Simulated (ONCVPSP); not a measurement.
# Ce (Z = 58): ONCV pseudisation with LDA (Perdew-Wang 92), fully relativistic reference atom.

ONCVPSP 4.0.1 input, shortened (lines: element, Z, core and valence counts, functional; n l f; lmax; l rc ep ncon nbas qcut; lloc lpopt rc5 dvloc0; l nproj debl; icmod fcfact rcfact), LDA (Perdew-Wang 92), fully relativistic:

```
  Ce 58.00    9    5  -001012      upf
    1    0    2.00
    2    0    2.00
    2    1    6.00
    3    0    2.00
    3    1    6.00
    3    2   10.00
    4    0    2.00
    4    1    6.00
    4    2   10.00
    4    3    1.00
    5    0    2.00
    5    1    6.00
    5    2    1.00
    6    0    2.00
    3
    0    2.70    0.00    4    7    3.40
    1    2.95    0.00    5    8    4.90
    2    4.00    0.00    4    8    4.60
    3    1.00    0.00    4    8   16.70
    4    5    1.00    1.00
    0    3    3.10
    1    2    3.70
    2    2    1.50
    3    1    3.60
    0    0.00    0.00
```

Open shells are filled in proportion to 2j + 1.

All-electron outer shells of the reference configuration (LDA (PZ), scalar-relativistic, ld1.x):

```json
{"shell": "4d", "level (eV)": "-110.44", "outermost node (bohr)": "0.31", "outermost maximum (bohr)": "0.66"}
{"shell": "5s", "level (eV)": "-40.72", "outermost node (bohr)": "0.75", "outermost maximum (bohr)": "1.37"}
{"shell": "5p", "level (eV)": "-23.30", "outermost node (bohr)": "0.81", "outermost maximum (bohr)": "1.53"}
{"shell": "4f", "level (eV)": "-5.61", "outermost node (bohr)": "–", "outermost maximum (bohr)": "0.71"}
{"shell": "6s", "level (eV)": "-3.89", "outermost node (bohr)": "1.81", "outermost maximum (bohr)": "3.68"}
{"shell": "5d", "level (eV)": "-3.18", "outermost node (bohr)": "0.92", "outermost maximum (bohr)": "2.18"}
```

Calculated quality:

| Quantity | Value |
| --- | --- |
| Cutoffs needed | 115 Ha and 127 Ha (the cutoffs (Ha) at which the residual kinetic energy of the hardest occupied pseudo-wave falls to 1 and 0.1 mHa per electron) |
| Ghost test | ghosts flagged at negative energy: s at -64.1 eV, d5/2 at -91.6 eV, d3/2 at -17.5 eV; GHOST(+) flagged for p3/2 at 31.9 eV, p1/2 at 46.3 eV; a true bound ghost makes a file unfit for plane-wave use |
| Configuration tests | 1 of 4 tests not solved or not reliable |

Generation and tests took about 9.7 s on one core of a shared server CPU.
